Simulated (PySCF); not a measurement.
Someone meant to run CASSCF(6,7)/STO-3G (PySCF) on C₃H₁₂BeGeSi, singlet, geometry from GFN2-xTB (such geometries of metal compounds can be far from the true shape).

The PySCF input:
```python
from pyscf import gto, scf, mcscf
import numpy

mol = gto.M(
    atom='''
Be   -0.39835649    0.17841689    0.02273242
Si    1.61426038   -0.70886883   -0.04968647
C     1.74115289   -2.45886914    0.73310311
C     2.96989562    0.30861716    0.85492485
C     2.30824218   -0.93834674   -1.82661132
H     2.74980208   -2.85853723    0.66895527
H     1.46399031   -2.44219540    1.78347013
H     1.08010205   -3.16274378    0.23510129
H     2.73785158    0.42490493    1.90992567
H     3.06291244    1.30512214    0.43220134
H     3.94513196   -0.16623581    0.78660108
H     2.38423941    0.01281295   -2.34617484
H     1.66546596   -1.58151053   -2.42128934
H     3.29883739   -1.38539099   -1.81958544
Ge   -2.38415952    1.04841663    0.07864622
H    -3.49981436    0.32900780    0.79084214
H    -2.59703826    2.40070790    0.70744058
H    -3.12033908    1.31681403   -1.20798578
''',
    basis='sto-3g',
    verbose=4,
)

mf = scf.RHF(mol)
mf.kernel()
mc = mcscf.CASSCF(mf, 7, 6)
mc.fix_spin_(ss=0.0)
mc.max_cycle_macro = 1
mc.kernel()
occ = numpy.linalg.eigvalsh(mc.fcisolver.make_rdm1(mc.ci, mc.ncas, mc.nelecas))[::-1]
ss = mc.fcisolver.spin_square(mc.ci, mc.ncas, mc.nelecas)[0]
print('natural occupations', occ.round(4), ' <S^2>', round(ss, 4))
```

It wrote (shortened):

```
max_cycle_macro = 1
max_cycle_micro = 4
conv_tol = 1e-07
conv_tol_grad = None
orbital rotation max_stepsize = 0.02
orbital rotation threshold for CI restart = 0.01
augmented hessian ah_max_cycle = 30
augmented hessian ah_conv_tol = 1e-12
augmented hessian ah_linear dependence = 1e-14
augmented hessian ah_level shift = 1e-08
augmented hessian ah_start_tol = 2.5
augmented hessian ah_start_cycle = 3
augmented hessian ah_grad_trust_region = 3
kf_trust_region = 3
kf_interval = 4
ci_response_space = 4
ci_grad_trust_region = 3
with_dep4 0
natorb = False
canonicalization = True
sorting_mo_energy = False
ao2mo_level = 2
internal_rotation = False
******** <class 'pyscf.fci.addons.SpinPenaltyFCISolver'> ********
max. cycles = 50
conv_tol = 1e-08
davidson only = True
linear dependence = 1e-12
level shift = 0.001
max iter space = 12
nroots = 1
pspace_size = 400
spin = None
CASCI E = -2471.08854537415  S^2 = 0.0000000
Set conv_tol_grad to 0.000316228
macro iter   1 ( 21 JK    4 micro), CASSCF E = -2471.09496985181  dE = -6.42447766e-03  S^2 = 0.0000000
               |grad[o]|=0.00713  |grad[c]|=0.0178  |ddm|=0.0131  |maxRot[o]|=0.221
1-step CASSCF not converged,   1 macro ( 21 JK   4 micro) steps
CASSCF canonicalization
Density matrix diagonal elements [1.99538265 1.99852417 1.98267854 0.00400566 0.00362084 0.01129182
 0.00449632]
CASSCF energy = -2471.09496985181
CASCI E = -2471.09496985181  E(CI) = -6.27625786659792  S^2 = 0.0000000
natural occupations [1.9991e+00 1.9950e+00 1.9826e+00 1.1400e-02 7.4000e-03 3.3000e-03
 1.3000e-03]  <S^2> 0.0
```

**Question.** Find the mistake and give the fix.

**Answer.** max_cycle_macro is too small. The run doesn't converge: `1-step CASSCF not converged,   1 macro ( 21 JK   4 micro) steps`. Mend: leave the default.
```diff
 mc.fix_spin_(ss=0.0)
-mc.max_cycle_macro = 1
 mc.kernel()
```
The mended run converges to -2471.12562 Eh.
